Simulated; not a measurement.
Two members of one family (Series (Me2GaX)2), computed with an electronic-structure code in the gas phase. The two geometries come from different levels. Binding counts from free atoms in the multiplicity of their measured ground term, without zero-point energy. The structures are stationary points that may keep the symmetry of their start.

First: (Me2Ga-mu-CCH)2 (singlet, charge 0, PBE-D4/def2-SVP geometry).

Cartesian coordinates in Å:
```
Ga -1.130 -0.890 -0.035
C -2.834 0.008 -0.492
C -0.685 -2.772 0.389
C 0.266 -0.281 -1.523
C 0.477 -0.501 -2.724
Ga 1.130 0.889 0.034
C 2.840 0.000 0.489
C 0.676 2.769 -0.387
C -0.261 0.276 1.523
C -0.472 0.491 2.726
H -2.668 1.093 -0.638
H -3.571 -0.131 0.324
H -3.252 -0.416 -1.427
H -0.953 -3.430 -0.462
H 0.400 -2.872 0.588
H -1.243 -3.103 1.288
H 0.664 -0.692 -3.775
H 3.274 0.450 1.404
H 2.673 -1.079 0.670
H 3.563 0.113 -0.342
H -0.400 2.857 -0.634
H 1.269 3.122 -1.255
H 0.895 3.420 0.483
H -0.657 0.678 3.777
```

```tsv
level	HOMO (eV)	LUMO (eV)	gap (eV)	binding per atom (eV)
PBE-D4/def2-SVP	-6.01	-1.84	4.18	4.13
PBE-D4/def2-TZVP	-6.13	-1.99	4.15	4.11
r2SCAN-D4/def2-TZVP	-6.35	-1.82	4.53	4.04
PBE0-D4/def2-SVP	-7.21	-0.98	6.23	4.08
PBE0-D4/def2-TZVP	-7.28	-1.11	6.17	4.05
```

Second: (Me2Ga-mu-NCS)2 (singlet, charge 0, r2SCAN-D4/def2-SVP geometry).

| atom | x (Å) | y (Å) | z (Å) |
| --- | --- | --- | --- |
| Ga1 | -0.179 | 1.512 | -0.237 |
| C2 | 1.411 | 2.352 | -1.005 |
| C3 | -1.944 | 2.171 | 0.291 |
| N4 | 0.464 | 0.254 | 1.264 |
| C5 | 0.873 | 0.477 | 2.388 |
| S6 | 1.402 | 0.768 | 3.842 |
| Ga7 | 0.180 | -1.512 | 0.237 |
| C8 | -1.406 | -2.368 | 0.996 |
| C9 | 1.952 | -2.154 | -0.288 |
| N10 | -0.474 | -0.254 | -1.261 |
| C11 | -0.893 | -0.479 | -2.381 |
| S12 | -1.435 | -0.770 | -3.829 |
| H13 | 1.185 | 2.778 | -1.997 |
| H14 | 1.776 | 3.168 | -0.359 |
| H15 | 2.220 | 1.614 | -1.121 |
| H16 | -2.461 | 2.635 | -0.564 |
| H17 | -2.568 | 1.348 | 0.669 |
| H18 | -1.854 | 2.930 | 1.087 |
| H19 | -2.206 | -1.630 | 1.154 |
| H20 | -1.786 | -3.153 | 0.322 |
| H21 | -1.171 | -2.838 | 1.965 |
| H22 | 2.556 | -1.331 | -0.697 |
| H23 | 2.484 | -2.579 | 0.578 |
| H24 | 1.872 | -2.940 | -1.056 |

Estimate the same table for the second.


```csv
level,HOMO (eV),LUMO (eV),gap (eV),binding per atom (eV)
PBE-D4/def2-SVP,-6.00,-2.17,3.83,4.18
PBE-D4/def2-TZVP,-6.13,-2.37,3.77,4.15
r2SCAN-D4/def2-TZVP,-6.39,-2.22,4.17,4.06
PBE0-D4/def2-SVP,-7.20,-1.41,5.79,4.09
PBE0-D4/def2-TZVP,-7.28,-1.56,5.72,4.06
```

Wall time of the runs with 24 atoms in the input: PBE-D4/def2-SVP relaxation, 14 s; PBE-D4/def2-SVP single point (5 runs), 4 to 21 s each; PBE-D4/def2-TZVP single point (4 runs), 11 to 28 s each; PBE0-D4/def2-SVP single point (5 runs), 8.5 to 74 s each; r2SCAN-D4/def2-TZVP single point (3 runs), 16 s to 1.7 min each; PBE0-D4/def2-TZVP single point (4 runs), 21 to 88 s each; r2SCAN-D4/def2-SVP relaxation, 90 s. They ran on 4 threads of Arm Neoverse V2. Launch command: `dft run in.yaml --threads 4 --pin off --events-out ev --progress --plain --max-ram 6963MiB`. This isn't a like-for-like benchmark. The hosts were shared with other jobs. The program was a development build.
